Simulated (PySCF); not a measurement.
C$_{2}$HBN$_{2}$O$_{2}$ (SMILES O=C=NBN=C=O), singlet, geometry from GFN2-xTB; M062X/6-31G, IEF-PCM(dimethylsulfoxide) (PySCF).

Here is a job for PySCF.
```python
from pyscf import gto, scf, dft, solvent

mol = gto.M(
    atom='''
B    -1.06922252   -0.51726151   -0.68138986
H    -1.97971123   -0.95773182   -1.26162247
N    -0.91896835    0.87105087   -0.56583089
C    -0.48415174    1.93983586   -0.27580973
O    -0.13901018    3.01559125   -0.04217830
N    -0.12747686   -1.37729333   -0.10104353
C     0.82378072   -1.77553236    0.49224713
O     1.71565598   -2.25285180    1.04693684
''',
    basis='6-31g',
    verbose=4,
)

mf = dft.RKS(mol)
mf.xc = 'm062x'
mf = mf.PCM()
mf.with_solvent.method = 'IEF-PCM'
mf.with_solvent.eps = 46.826
mf.with_solvent.r_probe = 0.5
mf.kernel()
```

Output, abridged:

```
PySCF version 2.14.0

[INPUT] verbose = 4
[INPUT] num. atoms = 8
[INPUT] num. electrons = 48
[INPUT] charge = 0
[INPUT] spin (= nelec alpha-beta = 2S) = 0
[INPUT] symmetry False subgroup None
[INPUT] Mole.unit = angstrom
[INPUT] Symbol           X                Y                Z      unit          X                Y                Z       unit  Magmom
[...]
nuclear repulsion = 224.802907966903
number of shells = 37
number of NR pGTOs = 158
number of NR cGTOs = 65
basis = 6-31g
ecp = {}

******** <class 'pyscf.solvent._attach_solvent.PCMRKS'> ********
method = PCMRKS
initial guess = minao
damping factor = 0
level_shift factor = 0
DIIS = <class 'pyscf.scf.diis.CDIIS'>
diis_start_cycle = 1
diis_space = 8
diis_damp = 0
SCF conv_tol = 1e-09
SCF conv_tol_grad = None
SCF max_cycles = 50
direct_scf = True
direct_scf_tol = 1e-13
XC library pyscf.dft.libxc version 7.1.2
    S. Lehtola, C. Steigemann, M. J. T. Oliveira, and M. A. L. Marques,  SoftwareX 7, 1–5 (2018)
XC functionals = m062x
    Y. Zhao and D. G. Truhlar,  Theor. Chem. Acc. 120, 215 (2008)
    Y. Zhao and D. G. Truhlar,  Theor. Chem. Acc. 120, 215 (2008)
radial grids:
    Treutler-Ahlrichs [JCP 102, 346 (1995); DOI:10.1063/1.469408] (M4) radial grids

becke partition: Becke, JCP 88, 2547 (1988); DOI:10.1063/1.454033
pruning grids: <function nwchem_prune>
grids dens level: 3
symmetrized grids: False
atomic radii adjust function: <function treutler_atomic_radii_adjust>
small_rho_cutoff = 0
******** <class 'pyscf.solvent.pcm.PCM'> (In testing) ********

WARN: PCM is an experimental feature. It is still in testing.
Features and APIs may be changed in the future.

lebedev_order = 29 (302 grids per sphere)
eps = 46.826
frozen = False
Set gradient conv threshold to 3.16228e-05
Initial guess from minao.
tot grids = 108064
PCM E_diel = -9.45466010115887e-05
Solvent Energy = -9.45466010115887e-05
init E= -363.180940726586
[...]
PCM E_diel = -0.0115204135178209
Solvent Energy = -0.0115204135178209
cycle= 1 E= -361.21420510301  delta_E= 1.97  |g|= 0.937  |ddm|= 3.56
[...]
PCM E_diel = -0.00267580273558542
Solvent Energy = -0.00267580273558542
cycle= 2 E= -361.015599161306  delta_E= 0.199  |g|= 1.45  |ddm|= 1.74
[...]
PCM E_diel = -0.00492597898600335
Solvent Energy = -0.00492597898600335
cycle= 3 E= -361.399876253133  delta_E= -0.384  |g|= 0.221  |ddm|= 1.05
[...]
PCM E_diel = -0.00310468894019338
Solvent Energy = -0.00310468894019338
cycle= 4 E= -361.409928617871  delta_E= -0.0101  |g|= 0.0472  |ddm|= 0.195
[...]
PCM E_diel = -0.00335707734781415
Solvent Energy = -0.00335707734781415
cycle= 5 E= -361.410456766122  delta_E= -0.000528  |g|= 0.00495  |ddm|= 0.0449
[...]
PCM E_diel = -0.00334871224685807
Solvent Energy = -0.00334871224685807
cycle= 6 E= -361.41046573574  delta_E= -8.97e-06  |g|= 0.0012  |ddm|= 0.00967
[...]
PCM E_diel = -0.00335761033345573
Solvent Energy = -0.00335761033345573
cycle= 7 E= -361.410466540136  delta_E= -8.04e-07  |g|= 0.000295  |ddm|= 0.00258
[...]
PCM E_diel = -0.00335590006097906
Solvent Energy = -0.00335590006097906
cycle= 8 E= -361.410466626916  delta_E= -8.68e-08  |g|= 6.75e-05  |ddm|= 0.000862
[...]
PCM E_diel = -0.00335606129590142
Solvent Energy = -0.00335606129590142
cycle= 9 E= -361.410466630958  delta_E= -4.04e-09  |g|= 6.37e-05  |ddm|= 0.000231
[...]
PCM E_diel = -0.00335606205979191
Solvent Energy = -0.00335606205979191
cycle= 10 E= -361.410466631812  delta_E= -8.54e-10  |g|= 7e-06  |ddm|= 5.31e-05
[...]
PCM E_diel = -0.00335596504736824
Solvent Energy = -0.00335596504736824
Extra cycle  E= -361.410466631807  delta_E= 4.55e-12  |g|= 1.07e-05  |ddm|= 1.53e-05
converged SCF energy = -361.410466631807
```
